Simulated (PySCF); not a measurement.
**Computed structure and properties of [Ac(CO)]3+**

System: [Ac(CO)]3+ (singlet); start: template (C∞v). Method: PySCF 2.14.0, RKS PBE0, Ac Stuttgart RSC 1997 with ECP60, C def2-SVP, O def2-SVP; non-relativistic Hamiltonian with scalar-relativistic core potentials where named; density fitting; no spin-orbit coupling.

Input of the relaxation:

```python
mol = gto.M(atom='''
Ac     0.00000     0.00000    -0.34784
C      0.00000     0.00000     2.16376
O      0.00000     0.00000     3.31376''',
    basis={'Ac': 'Stuttgart RSC 1997', 'C': 'def2-SVP', 'O': 'def2-SVP'},
    ecp={'Ac': 'Stuttgart RSC 1997'},
    charge=3, spin=0)
mf = dft.RKS(mol, xc='PBE0')
mf.grids.atom_grid = (50, 194)  # f atoms: unpruned, at least (60, 302)
mf = mf.density_fit()  # fitting sets: Ac AutoAux, C def2-universal-JKFIT, O def2-universal-JKFIT
mf.conv_tol = 1e-08; mf.max_cycle = 55
mf.kernel(dm0)  # dm0: converged density of the start geometry
# quasi-Newton relaxation in Cartesian coordinates to a largest gradient under 0.00045 Eh/bohr, steps kept in the point group
```

Run from Python with OMP_NUM_THREADS=2; the lines above give its settings. Where DIIS fails, smearing, a level shift and second-order steps follow.
It took 28 s on 2 threads of Arm Neoverse V2 (shared host), from the converged density of the start.

Course of the relaxation:

```
step  energy above end (eV)  largest force component within the symmetry (eV/Å)
   0                 0.4156                                               7.328
   1                 0.3378                                               9.387
   2                 0.0556                                               0.980
   3                 0.0173                                               0.694
   4                 0.0008                                               0.157
   5                 0.0000                                               0.014
   6                 0.0000                                               0.001
```

Relaxed geometry (C∞v):

```xyz
3

Ac    0.0000    0.0000   -0.5376
C     0.0000    0.0000    2.2777
O     0.0000    0.0000    3.3896
```

```json
{"contact": "Ac1–C2 (CO)", "Å": "2.815"}
```

On the finer grid (75, 302):

- HOMO: -27.22 eV
- LUMO: -18.84 eV
- Dipole about the centre of mass: 0.95 D
- Set of Mulliken populations of Ac1 outside the core potential: s 4.07, p 12.02, d 10.16, f 0.05
- D3(BJ) dispersion energy (not in the energies): -0.064 eV

```tsv
atom	Mulliken (e)	Löwdin (e)	spin (e)
Ac1	2.71	2.48	0.00
C2	0.06	0.16	0.00
O3	0.24	0.36	0.00
```

On the grid (50, 194), as all that follows. Harmonic modes: a minimum; lowest 227 cm⁻¹ (negative: unstable), highest 2410 cm⁻¹, zero-point energy 0.194 eV.

Taking off one CO (charge 0, singlet; the rest: singlet) in vacuum, both parts rigid, costs 2.14 eV; the small basis without counterpoise inflates it. Parting with an electron moved from the ligand to the metal can be far cheaper, even downhill.

Rigid scan of CO along the line from its metal:

```tsv
distance to C2 (Å)	energy (eV)
2.52	0.309
2.62	0.122
2.72	0.027
2.82	0.000
2.92	0.021
3.02	0.075
3.22	0.241
```

One start shape was tried, so this needn't be the lowest isomer.
